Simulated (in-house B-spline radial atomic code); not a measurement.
**Ionising the curium ion Cm⁴⁺ with different functionals**

Computed with an all-electron radial atomic-structure program (B-spline basis): four-component Dirac-Coulomb Hamiltonian, Fermi nucleus of rms radius 5.81532 fm, spin-restricted, spherical fractional occupations for the functionals. The ionisation energy is the difference of two self-consistent energies, [Rn] 5f6 → [Rn] 5f5, without Breit or QED terms; ε is the level of the shell that loses the electron (mean over j). The electron is taken from both j subshells in proportion to 2j + 1, so the result is a j average, not the step between ground levels.

Hybrids are left out here: with spherical fractional occupations of an open shell their exact exchange keeps a self-interaction that integer-occupation calculations don't have.

```csv
method,rung,ΔSCF (eV),-ε(5f) (eV)
LDA VWN5,LDA,54.30,46.07
relativistic LDA,LDA,54.50,46.25
LDA PW92,LDA,54.30,46.06
LDA exchange-only,LDA,52.48,44.29
PBE,GGA,54.04,45.81
PBEsol,GGA,54.08,45.85
BLYP,GGA,53.78,45.56
RPBE,GGA,53.99,45.76
PW91,GGA,?,?
BP86,GGA,54.13,45.89
AM05,GGA,54.11,45.87
OLYP,GGA,?,?
```

Q: What does PW91 give?

A: ΔSCF 54.11 eV, and -ε(5f) = 45.88 eV.

Q: What does OLYP give?

A: ΔSCF 54.45 eV, and -ε(5f) = 46.17 eV.

Q: How do they compare with the NIST value?

A: NIST lists 51 eV ± 1.9 (tabulated theory, ground level to ground level). Errors run from +1.48 to +3.50 eV; all lie within about twice that uncertainty, so the table can't rank the methods.

Cost: 12 timed runs behind this took 4.2 to 4.7 s of wall time each (median 4.3 s), on one thread (processor not recorded).
